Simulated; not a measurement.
All-electron atom: Cm LXVII in [Ar] 3d10 4s2 (the NIST ground configuration).

Method: scalar-relativistic Kohn-Sham, PBE, spin-polarised, spherical densities, finite nucleus; Fermi nuclear charge, rms radius 5.8153 fm; computed with a radial shooting solver on a logarithmic mesh with Libxc functionals.

Energy parts (eV):
total: -742601.72
kinetic: 907385.31
electron-nucleus: -1751712.90
Hartree: 111031.48
exchange-correlation: -9305.61

Orbitals (lengths in bohr, moments of r in powers of bohr; r(max) is where P^2 peaks):
| orbital | occ. | eigenvalue (eV) | r(max) |
|---|---|---|---|
| 1s | 2 | -132998.7 | 0.007510 |
| 2s | 2 | -28685.71 | 0.04514 |
| 2p | 6 | -24247.69 | 0.03902 |
| 3s | 2 | -10260.66 | 0.1270 |
| 3p | 6 | -9022.996 | 0.1302 |
| 3d | 10 | -8066.083 | 0.1061 |
| 4s | 2 | -5102.259 | 0.2660 |

The highest occupied level is 4s at -5102.3 eV. The density falls to 0.001 e/bohr^3 at r = 0.66 bohr. Summed over all electrons, <r^2> = 0.5542 bohr^2, which gives a Langevin (diamagnetic) susceptibility term of -0.439 x 10^-6 cm^3/mol.

The calculation behind this took 0.16 s on one thread (processor not recorded).
